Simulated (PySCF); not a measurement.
## A parent and its derivatives

Theory: TDDFT wB97X-D/def2-SVPD, vertical, gas phase, core orbitals frozen in the response (PySCF 2.14.0, density-fitted response routines). Geometries: PBE0-D3(BJ)/def2-SVP; one conformer of each isolated species. Triplets are in the Tamm–Dancoff approximation. Relativistic effects are left out although some hold elements past zinc.

Parent: `[H]B([H])([H])<-N` (B(NH3)H3), with lowest singlet excitation energy 6.86 eV, lowest triplet energy 6.80 eV, HOMO–LUMO gap 11.11 eV, S1–T1 gap 0.06 eV, LUMO energy 1.43 eV, mean static polarisability 32.1 au. Its spectrum: 181 nm (f 0.039 summed over 2 states); 145 nm (f 0.195 summed over 2 states); 141 nm (f 0.000); 139 nm (f 0.007); 138 nm (f 0.002 summed over 2 states).

(1) Give the shifts from the parent for: donor: NH3 to CNMe (`[H]B([H])([H])<-[C-]#[N+]C`); donor: NH3 to CO (`[H]B([H])([H])<-[C-]#[O+]`); donor: NH3 to IMe (`[H]B([H])([H])<-[c-]1n(C)cc[n+]1C`); donor: NH3 to OCMe2 (`[H]B([H])([H])<-O=C(C)C`); donor: NH3 to SeMe2 (`[H]B([H])([H])<-[Se](C)C`); donor: NH3 to NH2Me (`[H]B([H])([H])<-NC`); donor: NH3 to AsH3 (`[H]B([H])([H])<-[AsH3]`); donor: NH3 to py (`[H]B([H])([H])<-n1ccccc1`); donor: NH3 to NH2tBu (`[H]B([H])([H])<-NC(C)(C)C`).

## Answers

(1) 

| change | SMILES | Δ S1 (eV) | Δ T1 (eV) | Δ gap (eV) | Δ S1−T1 (eV) | Δ LUMO (eV) | Δ α (au) |
| --- | --- | --- | --- | --- | --- | --- | --- |
| donor: NH3 to CNMe | [H]B([H])([H])<-[C-]#[N+]C | -0.45 | -0.96 | +0.37 | +0.51 | +0.11 | +22.6 |
| donor: NH3 to CO | [H]B([H])([H])<-[C-]#[O+] | -0.46 | -0.97 | +0.64 | +0.50 | -1.12 | +2.1 |
| donor: NH3 to IMe | [H]B([H])([H])<-[c-]1n(C)cc[n+]1C | -0.72 | -2.08 | -0.73 | +1.36 | +0.54 | +61.0 |
| donor: NH3 to OCMe2 | [H]B([H])([H])<-O=C(C)C | -2.13 | -2.39 | -1.68 | +0.27 | -1.50 | +29.8 |
| donor: NH3 to SeMe2 | [H]B([H])([H])<-[Se](C)C | -0.56 | -1.03 | -0.10 | +0.48 | +0.06 | +41.1 |
| donor: NH3 to NH2Me | [H]B([H])([H])<-NC | +0.23 | +0.23 | +0.16 | 0.00 | +0.20 | +11.2 |
| donor: NH3 to AsH3 | [H]B([H])([H])<-[AsH3] | +0.93 | +0.47 | +0.90 | +0.46 | +0.08 | +20.7 |
| donor: NH3 to py | [H]B([H])([H])<-n1ccccc1 | -1.88 | -2.84 | -2.28 | +0.96 | -1.73 | +51.6 |
| donor: NH3 to NH2tBu | [H]B([H])([H])<-NC(C)(C)C | +0.28 | +0.28 | 0.00 | -0.01 | +0.21 | +45.8 |

S1 falls most with donor: NH3 to OCMe2 (-2.13 eV), and it rises most with donor: NH3 to AsH3 (+0.93 eV). S1 is simply the lowest singlet of each species and needn't be the same kind of state throughout. Over these 9 changes the shifts of S1 and of the HOMO–LUMO gap correlate with r = 0.88.

Cost: 10 timed runs behind this (TDDFT wB97X-D/def2-SVPD; inputs of 6 to 20 atoms) needed 2.5 s to 2.3 min of wall time each (median 38 s), on one thread of AMD EPYC (where recorded). Some hosts were shared, so the times are rough.
